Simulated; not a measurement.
Consider the substitution at a C–C bond: `CC[Se][SiH3]` + `CC[NH][AlH2]` → `CC[N](C)[AlH2]` + `C[Se][SiH3]`.

Program: an electronic-structure code. Geometries: PBE0-D4/def2-TZVP. ΔE: electronic, gas phase. CCSD(T)/CBS adds triple-zeta CCSD(T) − MP2 to the extrapolated MP2 energy (def2 sets, frozen cores). DFT in def2-TZVPP. For Se outer-core shells are correlated without core-valence functions, which leaves a few kJ/mol of doubt a bond. Scalar relativity is left out up to krypton. Each species was taken in one conformer, which may not be the lowest.

(1) Is it downhill or uphill in electronic energy at CCSD(T)/CBS, and by how much? (Best estimate.)

(2) What do these levels give: LDA (SPW92), revPBE-D4, B97M-V, BHLYP-D4, ωB97X-V, ωB97M-V, B2PLYP, revPBE, r2SCAN, LC-ωPBE, CCSD/def2-SVP, HF/def2-TZVPP? (Estimate.)

Largest T1 diagnostic among the species: 0.012.

Answers

(1) The calculation gave: Uphill: ΔE = +9.0 kcal/mol.

(2) Computed: LDA (SPW92) 6.5, revPBE-D4 7.5, B97M-V 8.2, BHLYP-D4 8.5, ωB97X-V 8.1, ωB97M-V 8.3, B2PLYP 9.0, revPBE 9.2, r2SCAN 8.4, LC-ωPBE 8.7, CCSD/def2-SVP 8.2, HF/def2-TZVPP 10.2 kcal/mol.

At CCSD(T), def2-SVP lies −1.0 kcal/mol from the extrapolated value and def2-TZVPP −0.5 kcal/mol. In def2-TZVPP, CCSD(T) changes the Hartree–Fock value by −1.7 kcal/mol (the triples alone add −0.3 kcal/mol) and MP2 changes it by −1.2 kcal/mol. The D4 term adds −0.9 kcal/mol with B3LYP and −0.5 kcal/mol with PBE0; it sums over pairs of atoms, weighted by their polarisabilities, and B3LYP, whose exchange is more repulsive, gets the larger term.

B3LYP here is the variant with VWN-RPA as its local correlation; programs differ in this.

Wall times of runs on species here (9 to 15 atoms): revPBE-D4/def2-TZVPP single point (4 runs), 2.2 to 4.4 s each; LC-wPBE/def2-TZVPP single point (2 runs), 3.1 to 4.3 s each; BHLYP-D4/def2-TZVPP single point (4 runs), 2.8 to 6.5 s each; B97M-V/def2-TZVPP single point (4 runs), 7.5 to 22 s each; PBE0-D4/def2-TZVP relaxation (4 runs), 26 to 39 s each; CCSD(T)/def2-TZVPP single point (4 runs), 2.9 to 10 min each. They ran on 2 to 4 threads of Arm Neoverse V1 (where recorded). Some hosts were shared with other jobs. The program was a development build.
